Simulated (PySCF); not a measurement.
Isomers of C5H7ClO, one GFN2-xTB conformer each. Single-point energies are computed at PBE0/pcSseg-1 (PySCF, gas phase, no added dispersion term), electronic only.

```json
{"SMILES": "CC1(C(=O)Cl)CC1", "GFN2-xTB relative energy (kcal/mol)": "5.9"}
{"SMILES": "CC(C)=CC(=O)Cl", "GFN2-xTB relative energy (kcal/mol)": "4.8"}
{"SMILES": "CC/C=C\\C(=O)Cl", "GFN2-xTB relative energy (kcal/mol)": "11.4"}
{"SMILES": "Cl[C@@H]1CC=COC1", "GFN2-xTB relative energy (kcal/mol)": "3.7"}
{"SMILES": "C=C(CC)C(=O)Cl", "GFN2-xTB relative energy (kcal/mol)": "12.9"}
{"SMILES": "ClCC1=CCOC1", "GFN2-xTB relative energy (kcal/mol)": "12.9"}
{"SMILES": "CC(C)C(Cl)=C=O", "GFN2-xTB relative energy (kcal/mol)": "18.4"}
{"SMILES": "ClC1=CCCCO1", "GFN2-xTB relative energy (kcal/mol)": "0.0"}
```

Conformers: `[CH3:1][C:2]1([C:3](=[O:4])[Cl:5])[CH2:6][CH2:7]1` with C1–C2–C3–O4 0°; `[CH3:1][C:2]([CH3:3])=[CH:4][C:5](=[O:6])[Cl:7]` with C2–C4–C5–O6 0°; `[CH3:1][CH2:2]/[CH:3]=[CH:4]\[C:5](=[O:6])[Cl:7]` with C1–C2–C3–C4 179°, C3–C4–C5–O6 1°; `[Cl:1][C@@H:2]1[CH2:3][CH:4]=[CH:5][O:6][CH2:7]1` with Cl1–C2–C3–C4 -167°, C2–C3–C4–C5 17°, C4–C5–O6–C7 11°, C5–O6–C7–C2 -43°; `[CH2:1]=[C:2]([CH2:3][CH3:4])[C:5](=[O:6])[Cl:7]` with C1–C2–C3–C4 102°, C1–C2–C5–O6 177°; `[Cl:1][CH2:2][C:3]1=[CH:4][CH2:5][O:6][CH2:7]1` with Cl1–C2–C3–C4 -108°; `[CH3:1][CH:2]([CH3:3])[C:4]([Cl:5])=[C:6]=[O:7]` with C1–C2–C4–Cl5 61°; `[Cl:1][C:2]1=[CH:3][CH2:4][CH2:5][CH2:6][O:7]1` with C2–C3–C4–C5 15°, C3–C4–C5–C6 -44°, C4–C5–C6–O7 62°, C5–C6–O7–C2 -45°.

Question: What does PBE0/pcSseg-1 give for the same structures?

Answer: 
```tsv
SMILES	PBE0/pcSseg-1 E (Eh)	PBE0/pcSseg-1 (kcal/mol)	GFN2-xTB (kcal/mol)	point group
CC(C)=CC(=O)Cl	-729.65020	0.0	4.8	–
CC/C=C\C(=O)Cl	-729.64147	5.5	11.4	–
CC1(C(=O)Cl)CC1	-729.64091	5.8	5.9	Cs
C=C(CC)C(=O)Cl	-729.64076	5.9	12.9	C1
Cl[C@@H]1CC=COC1	-729.63092	12.1	3.7	C1
ClC1=CCCCO1	-729.62949	13.0	0.0	C1
ClCC1=CCOC1	-729.61693	20.9	12.9	C1
CC(C)C(Cl)=C=O	-729.61341	23.1	18.4	–
```

GFN2-xTB puts ClC1=CCCCO1 lowest instead; measured from each level's own lowest isomer, the values differ by up to 13.0 kcal/mol (ClC1=CCCCO1: 0.0 against 13.0). As drawn, the highest has cumulated double bonds, which the lowest lacks. Neighbours under 2.5 kcal/mol apart (CC/C=C\C(=O)Cl and CC1(C(=O)Cl)CC1; CC1(C(=O)Cl)CC1 and C=C(CC)C(=O)Cl; Cl[C@@H]1CC=COC1 and ClC1=CCCCO1; ClCC1=CCOC1 and CC(C)C(Cl)=C=O) can change places with a better method, another conformer or zero-point energy.

Question: Which frontier levels, dipoles and rotational constants go with these structures?

Answer: 
```json
{"SMILES": "CC(C)=CC(=O)Cl", "HOMO (eV, PBE0/pcSseg-1)": "-8.04", "LUMO (eV)": "-1.92", "dipole (D)": "4.49", "A, B, C (MHz)": "4616, 1189, 956.5"}
{"SMILES": "CC/C=C\\C(=O)Cl", "HOMO (eV, PBE0/pcSseg-1)": "-8.32", "LUMO (eV)": "-2.16", "dipole (D)": "3.67", "A, B, C (MHz)": "7469, 933.3, 838.2"}
{"SMILES": "CC1(C(=O)Cl)CC1", "HOMO (eV, PBE0/pcSseg-1)": "-8.35", "LUMO (eV)": "-0.90", "dipole (D)": "3.47", "A, B, C (MHz)": "3238, 1987, 1373"}
{"SMILES": "C=C(CC)C(=O)Cl", "HOMO (eV, PBE0/pcSseg-1)": "-8.41", "LUMO (eV)": "-2.19", "dipole (D)": "3.37", "A, B, C (MHz)": "3795, 1477, 1171"}
{"SMILES": "Cl[C@@H]1CC=COC1", "HOMO (eV, PBE0/pcSseg-1)": "-6.75", "LUMO (eV)": "0.44", "dipole (D)": "1.29", "A, B, C (MHz)": "4915, 1519, 1208"}
{"SMILES": "ClC1=CCCCO1", "HOMO (eV, PBE0/pcSseg-1)": "-6.56", "LUMO (eV)": "0.59", "dipole (D)": "3.02", "A, B, C (MHz)": "4938, 1538, 1223"}
{"SMILES": "ClCC1=CCOC1", "HOMO (eV, PBE0/pcSseg-1)": "-6.93", "LUMO (eV)": "-0.50", "dipole (D)": "2.38", "A, B, C (MHz)": "5487, 1198, 1100"}
{"SMILES": "CC(C)C(Cl)=C=O", "HOMO (eV, PBE0/pcSseg-1)": "-6.67", "LUMO (eV)": "-1.88", "dipole (D)": "2.07", "A, B, C (MHz)": "2532, 1671, 1283"}
```

Question: As an exercise, what shares would exp(−E/RT) give at 500 K from these electronic energies alone (no entropy, no degeneracies)?

Answer: RT = 0.994 kcal/mol: CC(C)=CC(=O)Cl 99.1 %, CC/C=C\C(=O)Cl 0.4 %, CC1(C(=O)Cl)CC1 0.3 %, C=C(CC)C(=O)Cl 0.3 %, Cl[C@@H]1CC=COC1 under 0.1 %, ClC1=CCCCO1 under 0.1 %, ClCC1=CCOC1 under 0.1 %, CC(C)C(Cl)=C=O under 0.1 %.

Time and hardware: 8 timed runs behind this (PBE0/pcSseg-1 NMR shielding; inputs of 14 atoms) took 9.6 to 58 s of wall time each (median 22 s), on one thread of various Arm Neoverse and Intel Xeon processors (where recorded). Some hosts were shared, so the times are rough.
